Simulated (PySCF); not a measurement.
Structure problem from calculated spectra and properties.

Formula: C2H4F2OSi.

* NMR, other nuclei: isotropic shieldings of nuclei other than C and H, by class: 201 (1 O), 321 (2 F), 423 (1 Si) ppm [GIAO PBE0/pcSseg-1]
* Triplet: lowest triplet excitation (Tamm–Dancoff): 4.34 eV [TDA PBE0/def2-SVPD]
* Rotational structure: rotational constants A, B, C: 6.233, 1.636, 1.462 GHz [GFN2-xTB]
* Dipole: 1.50 D [PBE0/def2-SVPD]
* 13C NMR: chemical shifts (computed TMS as zero) by class: 150.0 (1 C), 104.9 (1 C) ppm [GIAO PBE0/pcSseg-1]
* Polarisability: 51.7 au [PBE0/def2-SVPD]

The electronic properties come from PySCF, for the isolated species, density fitting. Levels stand in brackets. NMR shifts are as computed; neighbouring signals can stand in another order in a measured spectrum. The structure is a single GFN2-xTB conformer in the gas phase; no vibrational or solvent corrections. Each NMR value is the plain mean over a class of atoms that symmetry, rotation or inversion makes alike.

Question: What is the compound? Reason from the data.

Answer: Numbering: `[CH2:1]=[CH:2][O:3][SiH:4]([F:5])[F:6]`. Its formula, C2H4F2OSi, gives 1 degree of unsaturation: 0 rings and 1 π bond in the structure found. 2 carbons fall into 2 classes; from least to most shielded: vinylic carbon bearing oxygen [C2] (150.0 ppm), terminal =CH2 carbon [C1] (104.9 ppm). The other shieldings belong to: 201 ppm, silyl ether oxygen [O3]; 321 ppm, silicon-bound fluorine [F5/F6]; 423 ppm, fluorine-bound silicon [Si4]. The optimised geometry has point group C1 and is an asymmetric top. Structure: `[SiH](F)(F)OC=C`. The assignments are read from this structure; whether some other isomer fits the data as well wasn't checked.

The values belong to the conformer `[CH2:1]=[CH:2][O:3][SiH:4]([F:5])[F:6]`: C1–C2–O3–Si4 179°, C2–O3–Si4–F5 -76°.

Wall times with 10 atoms in the input: PBE0/pcSseg-1 NMR shielding, 7.8 s; TDDFT PBE0/def2-SVPD, 12 s. They ran on one thread of Arm Neoverse V2. Each time covers all that its run computed. The hosts were shared, so the times are rough.
